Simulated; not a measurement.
**1,2-elimination**

Start structure (CH$_{5}$AlClN, singlet), relaxed at PBE0-D4/def2-TZVP:

Al1  (-0.445, 0.414, 0.088)
N2  (0.505, 1.422, -0.998)
C3  (0.063, -1.379, 0.613)
H4  (1.008, -1.688, 0.160)
Cl5  (-2.223, 1.279, 0.816)
H6  (1.375, 1.150, -1.424)
H7  (0.251, 2.356, -1.277)
H8  (0.169, -1.451, 1.700)
H9  (-0.704, -2.102, 0.322)
(Å)

The step: CH₅AlClN ([CH3][Al]([NH2])[Cl]) → CH₂AlCl ([CH2][Al][Cl]) + NH₃ (still joined by a long Al–N bond); bonds formed: N2–H4; bonds broken: C3–H4; bonds weakened to dative contacts: Al1–N2. Basis: def2-TZVPP and def2-QZVPP; cores frozen in the correlated methods. Extrapolation: Hartree–Fock as exp(−7.88 √X), correlation as X^−2.97. Energies below are by CCSD(T) at an estimated basis limit (MP2 extrapolated from triple and quadruple zeta, plus CCSD(T) − MP2 in triple zeta).

What are the electronic barrier and the energy of the step, from the start structure to the end structure? (To be estimated.)

By the calculation: Barrier 3.260 eV; step energy 2.511 eV (uphill); reverse barrier, their difference, 0.750 eV. Barrier and step energy count from the start structure, the reverse barrier from the end structure.

The saddle point: One imaginary mode of 1383i cm⁻¹.
```csv
pair,start (Å),saddle (Å),end (Å)
N2–H4,3.36,1.24,1.02
Al1–N2,1.76,1.93,2.01
C3–H4,1.09,1.62,3.01
```

Zero-point energy (harmonic, PBE0-D4): ZPE is 1.716 eV at the start and 1.602 eV at the saddle, so the barrier goes from 3.260 to 3.145 eV.

No T1 diagnostic of these runs exceeds 0.014.

Labels in which every atom is bracketed show which atoms are joined, not bond orders.

For scale, one of the runs: CCSD(T)/def2-TZVPP, 216 basis functions, launched by `dft run in.yaml --threads 4 --pin off --events-out ev --progress --plain --max-ram 9574MiB`. The run took 47 s on 4 CPU threads of an Arm Neoverse V1 (shared host), with 3 GiB of host memory at its peak.
